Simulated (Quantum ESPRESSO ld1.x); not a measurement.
Results of a calculation; reference values are marked as such.
Question: The mean radii <r> (bohr) of the occupied orbitals of an atom or ion are listed with their occupations. Code: ld1.x of Quantum ESPRESSO 7.5. Model: scalar-relativistic Kohn-Sham, LDA (Slater exchange, Perdew-Zunger correlation), spin-polarised, spherical densities, point nucleus.

orbital  occ.      <r>
1s up       1  0.01278
1s down     1  0.01278
2s up       1  0.05366
2s down     1  0.05366
2p up       3  0.05066
2p down     3  0.05066
3s up       1   0.1386
3s down     1   0.1386
3p up       3   0.1439
3p down     3   0.1439
3d up       5   0.1312
3d down     5   0.1312
4s up       1   0.2988
4s down     1   0.2988
4p up       3   0.3240
4p down     3   0.3240
4d up       5   0.3353
4d down     5   0.3352
4f up       7   0.3276
4f down     7   0.3275
5s up       1   0.6130
5s down     1   0.6116
5p up       3   0.6931
5p down     3   0.6912
5d up       5   0.8057
5d down     5   0.8036
6s up       1    1.336
6s down     1    1.348
6p up       3    1.654
6p down     3    1.680
5f up       7    1.200
7s up       1    3.211

Name the element and its charge.

Answer: Z = 96, curium, charge +2: Cm2+ in [Rn] 5f7 7s(up 1, down 0). The 1s radius gives Z: for a bare nucleus <r> = (2 gamma + 1)/(2Z) with gamma = sqrt(1 - (Z/c)^2), 0.01264 bohr for Z = 96, and screening makes it slightly larger (0.01278 here). The occupations add up to 94, and the charge is Z minus that.

Timing: the calculation behind this took 1.6 s (wall time) on one thread (processor not recorded).
